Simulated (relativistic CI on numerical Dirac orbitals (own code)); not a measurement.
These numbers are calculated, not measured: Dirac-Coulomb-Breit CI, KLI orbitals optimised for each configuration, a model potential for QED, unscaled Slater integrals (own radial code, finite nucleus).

The strongest absorption lines from the ground level of an ion, among the configurations computed and to levels below about 515 eV (vacuum wavelength in nm, gf): 2.4506 (0.004), 2.4557 (0.0043), 2.4575 (0.077), 2.4693 (9.3), 2.5697 (0.00096), 2.5890 (4.1), 2.6243 (0.043), 2.6386 (0.25).

(1) Which ion is it?
A. Hs49+
B. Hs51+
C. Hs53+
D. Fm43+

## Answers

(1) B. Hs51+ has 57 electrons and the ground level 4s²4p⁶4d¹⁰4f¹¹ ⁴I°15/2; the strongest line goes to 4s²4p⁶4d⁹4f¹² ⁴H13/2. The pattern of lines fixes the number of electrons, and along that sequence the line energies rise steadily with the charge (about as its square where n changes within one kind of shell, about linearly where n is kept but much faster in heavy ions where fine structure, which grows about as Z⁴, sets the gap, and irregularly where shells cross), which fixes Z. Configurations outside the model, such as inner-shell arrays, can give stronger lines. At this charge energies of transitions that change n are usually good to better than 1 %, and those within a shell (Δn = 0) to a few per cent.

LS names give the leading component of a level, which can be under half, so a name can repeat, a term be missing and a line seem to break the LS rules.

The calculation behind this took 2.1 s (wall time) on one thread (processor not recorded).
